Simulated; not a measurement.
The technetium ion Tc2+, configuration [Ar] 3d10 4s2 4p5 4d5 4f1 (not the ground configuration).

All-electron calculation, scalar-relativistic Kohn-Sham, r2SCAN, spin-polarised, spherical densities, finite nucleus; open shells are filled with parallel spins first (spin-orbit coupling, left out, can overturn this in heavy ions); meta-GGA in the generalised Kohn-Sham scheme; Fermi nuclear charge, rms radius 4.4112 fm. Program: a radial shooting solver on a logarithmic mesh with Libxc functionals.

Energy parts (eV):
total: -116556.426
kinetic: 120358.242
electron-nucleus: -279838.447
Hartree: 46410.400
exchange-correlation: -3486.621

Orbitals (lengths in bohr, moments of r in powers of bohr; <r^-3> diverges for s and p1/2):
orbital  occ.  eigenvalue (eV)      <r>   <r^-3>
1s up       1        -20941.60  0.03429        -
1s down     1        -20941.35  0.03429        -
2s up       1        -3024.234   0.1495        -
2s down     1        -3023.047   0.1495        -
2p up       3        -2706.955   0.1304     2770
2p down     3        -2705.927   0.1304     2771
3s up       1        -554.7206   0.4142        -
3s down     1        -554.1837   0.4143        -
3p up       3        -449.6602   0.4155    470.4
3p down     3        -448.9447   0.4155    469.2
3d up       5        -280.2258   0.3988    62.65
3d down     5        -279.0257   0.3986    62.58
4s up       1        -103.6805    1.054        -
4s down     1         -97.1629    1.048        -
4p up       3         -74.5865    1.155    70.51
4p down     2         -67.7213    1.148    72.68
4d up       5         -32.5465    1.480    6.102
4d down     0         -25.2806    1.501    6.180
5s up       0         -23.0087    2.630        -
5p up       0         -16.6256    3.160    9.501
4f up       1          -6.3584    5.143  0.03414

The highest occupied level is 4f up at -6.358 eV. The configuration is held as typed, so some empty levels lie below it. The electron density at the nucleus is 1.022e+05 e/bohr^3 (large components only). Summed over all electrons, <r^2> = 57.11 bohr^2, which gives a Langevin (diamagnetic) susceptibility term of -45.2 x 10^-6 cm^3/mol. Spin moment in Bohr magnetons: 7.

Time and hardware: the calculation behind this took 0.14 s of wall time on one thread (processor not recorded).
